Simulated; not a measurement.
C$_{3}$H$_{6}$BN (`BNC=C=C`). Charge 0, multiplicity 1.

```xyz
11

B     1.267   -1.929   -0.538
N     0.243   -1.027   -0.257
C     0.402    0.329    0.049
C    -0.571    1.160    0.310
C    -1.530    1.997    0.572
H     0.976   -3.061   -0.782
H     2.396   -1.536   -0.524
H    -0.718   -1.333   -0.262
H     1.433    0.670    0.058
H    -2.011    2.575   -0.214
H    -1.887    2.154    1.586
```

Problem. List the harmonic frequencies (cm⁻¹, unscaled) at PBE0-D4/def2-TZVP. (Best estimate.)

Solution. The calculation gave: 118, 167, 304, 376, 440, 590, 660, 811, 879, 916, 920, 991, 1020, 1099, 1144, 1233, 1320, 1354, 1459, 1558, 2078, 2585, 2676, 3122, 3184, 3195, 3611.

Problem. Is this a minimum?

Solution. Yes, all 27 modes are real.

Problem. Give the ideal-gas thermochemistry at 298.15 K and 1 bar (rigid rotor, harmonic oscillator; point group Cs, symmetry number 1).

Solution. Zero-point energy 226.2 kJ/mol; H(298) − E = 244.0 kJ/mol; entropy 310.5 J/(mol·K), of which translation 161.3, rotation 104.4, vibration 44.8; G(298) − E = 151.5 kJ/mol.

Problem. Rotational constants (cm⁻¹)?

Solution. 1.196, 0.07858, 0.07486.

Wall times of runs on this molecule (11 atoms): PBE0-D4/def2-TZVP relaxation, 41 s; PBE0-D4/def2-TZVP vibrational analysis, 3.3 min. They ran on 2 threads of Arm Neoverse V2. The hosts were shared, and the program was a development build.
